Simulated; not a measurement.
All-electron atom: Ag+ in [Kr] 4d10 (the NIST ground configuration).

Calculated with a radial shooting solver on a logarithmic mesh with Libxc functionals: scalar-relativistic Kohn-Sham, PW91, spin-unpolarised, spherical densities, finite nucleus; Fermi nuclear charge, rms radius 4.5454 fm.

Energy parts (hartree):
| part | energy |
|---|---|
| total | -5316.46789 |
| kinetic | 5522.93015 |
| electron-nucleus | -12836.17439 |
| Hartree | 2146.52705 |
| exchange-correlation | -149.75070 |

Orbitals (lengths in bohr, moments of r in powers of bohr):
orbital  occ.  eigenvalue (hartree)      <r>     <r^2>   <1/r>
1s          2             -931.2539  0.03111  0.001308   49.43
2s          2             -137.3722   0.1349   0.02146   11.23
2p          6             -123.2653   0.1177   0.01691   10.85
3s          2             -25.42709   0.3686    0.1554   3.944
3p          6             -20.79279   0.3676    0.1569   3.757
3d         10             -13.47945   0.3458    0.1425   3.530
4s          2              -3.79830   0.9123    0.9437   1.512
4p          6              -2.45876    1.001     1.151   1.356
4d         10              -0.57757    1.387     2.360  0.9804

The highest occupied level is 4d at -15.716 eV. The electron density at the nucleus is 1.494e+05 e/bohr^3 (large components only).

Timing: the run behind this took 0.11 s (wall time) on one thread (processor not recorded).
